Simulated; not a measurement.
Harmonic frequencies (cm⁻¹) at PBE0-D4/def2-TZVP from the program: 152, 182, 263, 327, 371, 535, 621, 702, 830, 913, 928, 941, 950, 1028, 1199, 1315, 2230, 2241, 2251, 2690, 3070.

Each molecule was computed in one conformer, which needn't be the lowest.

Problem. Which molecule is it?
A. `F[SiH2]CS`
B. `O=C(O)O[SiH3]`
C. `FC([SiH3])S`
D. `FC[SiH2]S`

Solution. C.

Wall times of runs on species here: PBE0-D4/def2-TZVP vibrational analysis (4 runs), 1.8 to 2.8 min each. They ran on 2 threads of various AMD EPYC and Arm Neoverse processors. Shared hosts; development build.
